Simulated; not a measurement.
Start from `C[SiH](C)CO` and change one atom or group to get `C[SiH](C)OP`.

PBE0-D4/def2-TZVP geometries, multiplicity 1. Each molecule was computed in one conformer, which needn't be the lowest.

| property | `C[SiH](C)CO` |
| --- | --- |
| size of the dipole moment (ωB97M-V/def2-TZVPP) / D | 2.09 |
| HOMO energy (B3LYP/def2-TZVPP) / eV | -7.01 |
| HOMO energy (PBE0/def2-TZVPP) / eV | -7.22 |
| HOMO–LUMO gap (PBE0/def2-TZVPP) / eV | 7.93 |
| LUMO energy (B3LYP/def2-TZVPP) / eV | 0.39 |
| size of the dipole moment (B3LYP/def2-TZVPP) / D | 2.07 |

Q: What does the change do to each property? (Estimate.)

A: the program gave:
```csv
property,`C[SiH](C)OP`,shift
size of the dipole moment (ωB97M-V/def2-TZVPP) / D,0.87,-1.22
HOMO energy (B3LYP/def2-TZVPP) / eV,-6.81,0.20
HOMO energy (PBE0/def2-TZVPP) / eV,-7.00,0.22
HOMO–LUMO gap (PBE0/def2-TZVPP) / eV,6.94,-0.99
LUMO energy (B3LYP/def2-TZVPP) / eV,-0.28,-0.67
size of the dipole moment (B3LYP/def2-TZVPP) / D,0.88,-1.19
```

With PBE0 the HOMO rises by 0.22 eV and the LUMO falls by 0.78 eV, so the gap narrows by about 1.00 eV. PBE moves the HOMO by -0.06 eV and ωB97M-V by 0.31 eV. Dipoles are sizes alone; their direction can turn.

B3LYP here is the variant with VWN-RPA as its local correlation; programs differ in this.

Positive LUMOs are unbound, so they and the gaps depend on the basis.

Wall times of runs on species here (14 to 15 atoms): PBE0-D4/def2-TZVPP single point (2 runs), 4.1 to 15 s each; wB97M-V/def2-TZVPP single point (2 runs), 16 to 31 s each; PBE0-D4/def2-TZVP relaxation (2 runs), 31 to 64 s each. They ran on 4 threads of AMD EPYC 9R14 or Arm Neoverse V1. The hosts were shared, and the program was a development build.
